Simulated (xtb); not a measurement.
Someone meant to run GFN2-xTB with ALPB(water) in xtb on HCl₃HfO, singlet, geometry from GFN2-xTB (such geometries of metal compounds can be far from the true shape).

Input for xtb:
```
$ xtb mol.xyz --gfn 2 --chrg 0 --uhf 0 --alpb water --json

# file mol.xyz
6

Hf   -0,14925711    0.14034048    0.03130687
Cl    1.67998636    1.13370639   -0.80467477
Cl    0.56239264   -0.67929444    1.99434686
Cl   -0.64878279   -1.60501277   -1.29865558
O    -1.72626897    1.07595861    0.00766214
H    -2.53447159    0.84803059   -0.46267216
```

Output, abridged:

```
   ID    Z sym.   atoms
    1   72 Hf     1
    2   17 Cl     2-4
    3    8 O      5
    4    1 H      6

           -------------------------------------------------
          |                Calculation Setup                |
           -------------------------------------------------

           -------------------------------------------------
          |                 G F N 2 - x T B                 |
           -------------------------------------------------

      * Solvation model:               ALPB
        Solvent                        water
        Parameter file                 internal GFN2-xTB/ALPB
        Dielectric constant                8.0200E+01
        Reference state                gsolv [1 M gas/solution]
        Free energy shift                  1.0808E-03 Eh       6.7819E-01 kcal/mol
        Temperature                        2.9815E+02 K
        Density                            1.0000E+00 kg/L
        Solvent mass                       1.8000E+01 g/mol
        Interaction kernel             P16
        Born radius scaling (c1)           1.4744E+00
        Born radii integrator          GBOBC
        Born offset                        0.0000E+00 a0       0.0000E+00 AA
        H-bond correction              true
        Ion screening                  false
        Surface tension                    1.0000E-05 Eh       1.5569E+01 dyn/cm
        Grid points                               230 per atom

          ...................................................
          :                      SETUP                      :
          :.................................................:
          :  # basis functions                  45          :
          :  # atomic orbitals                  41          :
          :  # shells                           15          :
          :  # electrons                        32          :
          :  max. iterations                   250          :
          :  Hamiltonian                  GFN2-xTB          :
          :  restarted?                      false          :
          :  GBSA solvation                   true          :
          :  PC potential                    false          :
          :  electronic temp.          300.0000000     K    :
          :  accuracy                    1.0000000          :
          :  -> integral cutoff          0.2500000E+02      :
          :  -> integral neglect         0.1000000E-07      :
[...]
         :: total energy             -19.901396741145 Eh    ::
[...]
        41                          0.6896839              18.7673
      -------------------------------------------------------------
                  HL-Gap            0.1242726 Eh            3.3816 eV
             Fermi-level           -0.3881005 Eh          -10.5608 eV

     #   Z          covCN         q      C6AA      α(0)
     1  72 Hf       2.911     1.090   133.017    24.830
     2  17 Cl       0.732    -0.274   107.597    15.866
     3  17 Cl       0.732    -0.299   108.437    15.928
     4  17 Cl       0.731    -0.311   108.841    15.958
     5   8 O        1.502    -0.625    25.901     6.863
     6   1 H        0.825     0.418     0.450     1.053

 Mol. C6AA /au·bohr⁶  :       2301.758192
 Mol. C8AA /au·bohr⁸  :     148557.927070
 Mol. α(0) /au        :         80.498009

Wiberg/Mayer (AO) data.
largest (>0.10) Wiberg bond orders for each atom

 ---------------------------------------------------------------------------
     #   Z sym  total        # sym  WBO       # sym  WBO       # sym  WBO
 ---------------------------------------------------------------------------
     1  72 Hf   4.063 --     5 O    1.058     2 Cl   1.025     3 Cl   0.983
                             4 Cl   0.967
     2  17 Cl   1.267 --     1 Hf   1.025
     3  17 Cl   1.219 --     1 Hf   0.983
     4  17 Cl   1.191 --     1 Hf   0.967
     5   8 O    2.075 --     1 Hf   1.058     6 H    0.788
     6   1 H    0.825 --     5 O    0.788
 ---------------------------------------------------------------------------

Topologies differ in total number of bonds
Writing topology from bond orders to xtbtopo.mol

molecular dipole:
                 x           y           z       tot (Debye)
 q only:       -0.770       0.429      -0.257
   full:       -0.549       0.536      -0.147       1.986
molecular quadrupole (traceless):
                xx          xy          yy          xz          yz          zz
 q only:        5.613      -2.513      -2.518       1.453      -0.846      -3.096
  q+dip:        6.412      -3.215      -2.652       1.255      -1.137      -3.760
   full:        5.762      -2.943      -2.344       1.113      -1.010      -3.418

           -------------------------------------------------
          | TOTAL ENERGY              -19.901396741145 Eh   |
          | GRADIENT NORM               0.085991253931 Eh/α |
          | HOMO-LUMO GAP               3.381628499425 eV   |
           -------------------------------------------------

normal termination of xtb
```

Problem. Find the mistake and give the fix.

Solution. A coordinate of atom 1 has a decimal comma. The run ends without an error, but with the wrong result: -19.90140 Eh against -19.91196 Eh for the correct input (6.63 kcal/mol). Signs: gap 3.38 eV in place of 3.48 eV; gradient norm 0.086 Eh/bohr in place of 0.013 Eh/bohr. Mend: use a decimal point.
```diff
-Hf   -0,14925711    0.14034048    0.03130687
+Hf    -0.14925711     0.14034048     0.03130687
```
